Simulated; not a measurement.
Values are calculated unless marked as measured or tabulated.
Ru3+, configuration [Kr] 4d5. Level of theory: Dirac Kohn-Sham, BLYP, spin-unpolarised, spherical densities, point nucleus; open shells are shared between the two j in proportion to 2j + 1; speed of light set to 13703.6 atomic units (100 times the physical value, a model run) (a radial shooting solver on a logarithmic mesh with Libxc functionals).

Normalised radial functions P(r) = r R(r) (large component), r in bohr:

r	4s1/2
0.001936	0.0593
0.002541	0.0757
0.003309	0.0952
0.004309	0.1184
0.00561	0.1451
0.007306	0.1742
0.009589	0.2043
0.01249	0.2291
0.01626	0.2426
0.02117	0.2347
0.02757	0.1934
0.03618	0.1041
0.04712	-0.0309
0.06135	-0.1971
0.07989	-0.3483
0.1049	-0.4080
0.1365	-0.2921
0.1778	0.0137
0.2315	0.3990
0.3015	0.6274
0.3957	0.4591
0.5152	-0.1035
0.6709	-0.7653
0.8736	-1.1319
1.138	-1.0301
1.493	-0.6295
1.944	-0.2670
2.532	-0.0742
3.297	-0.0123
4.293	-0.0011

4s1/2: eigenvalue -106.05 eV, 3 radial nodes at r = 0.0447, 0.176, 0.495 bohr, <r> = 1.04 bohr, 90 % of the charge inside 1.50 bohr.

Time and hardware: the calculation behind this took 0.13 s of wall time on one thread (processor not recorded).
